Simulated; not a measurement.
`F[CH2][ZnH]` + H₂ → `[CH3][ZnH]` + H–F at 400 K and 1 bar (hydrogenolysis of a C–F bond).

Calculated with an electronic-structure code (gas phase, PBE0-D4/def2-TZVP geometries, no zero-point term in ΔE). CBS: MP2 limit from def2 TZ/QZ plus the TZ coupled-cluster correction, frozen cores. This one scheme is used for every species. Scalar relativity is left out up to krypton.

```json
{"species": "`F[CH2][ZnH]`", "CCSD(T)/CBS energy (Eh)": "-1917.98456", "H − E (kJ/mol)": "112.6", "S (J/(mol·K))": "308.0"}
{"species": "H₂", "CCSD(T)/CBS energy (Eh)": "-1.17544", "H − E (kJ/mol)": "38.0", "S (J/(mol·K))": "139.0"}
{"species": "`[CH3][ZnH]`", "CCSD(T)/CBS energy (Eh)": "-1818.81862", "H − E (kJ/mol)": "127.3", "S (J/(mol·K))": "272.1"}
{"species": "H–F", "CCSD(T)/CBS energy (Eh)": "-100.39570", "H − E (kJ/mol)": "36.5", "S (J/(mol·K))": "182.2"}
```

H − E and S are ideal-gas, rigid-rotor, harmonic terms from PBE0-D4/def2-TZVP. The MP2-based limit puts H₂ 0.8 mEh under its directly extrapolated value; such offsets cancel only in part. 1 Eh = 2625.50 kJ/mol, R = 8.31446 J/(mol·K).

Task: By hand: ΔE, ΔH, ΔS and ΔG.

Result: ΔE = (-1818.81862) + (-100.39570) − (-1917.98456) − (-1.17544) = -0.05432 Eh = -142.6 kJ/mol. Δ(H − E) = 127.3 + 36.5 − 112.6 − 38.0 = 13.2, so ΔH = -129.4 kJ/mol. ΔS = 272.1 + 182.2 − 308.0 − 139.0 = 7.3 J/(mol·K). ΔG = -129.4 − 400 × (7.3)/1000 = -132.3 kJ/mol.

Task: By hand: the equilibrium constant, and the temperature at which ΔG would vanish if ΔH and ΔS stayed fixed.

Result: log₁₀ K = −ΔG/(RT ln 10) = 17.3. ΔH and −TΔS have one sign here, so there is no such temperature.

The number of gas molecules stays the same, so ΔS is small and ΔH decides. A doubt of 5 kJ/mol in ΔE shifts log₁₀ K by 0.7 here. These are equilibria of isolated gas molecules and say nothing of rates. Largest T1 diagnostic: 0.014 (customary marks: 0.02 for closed shells, 0.045 for open ones).

Wall-clock times of runs on species here (2 to 6 atoms): PBE0-D4/def2-TZVP relaxation (4 runs), 0.15 to 21 s each; PBE0-D4/def2-TZVP vibrational analysis (4 runs), 0.15 to 54 s each. They ran on 2 to 4 threads of Arm Neoverse V2 or Intel Xeon Platinum 8175M (where recorded). Some hosts were shared, so the times are rough. The program was a development build.
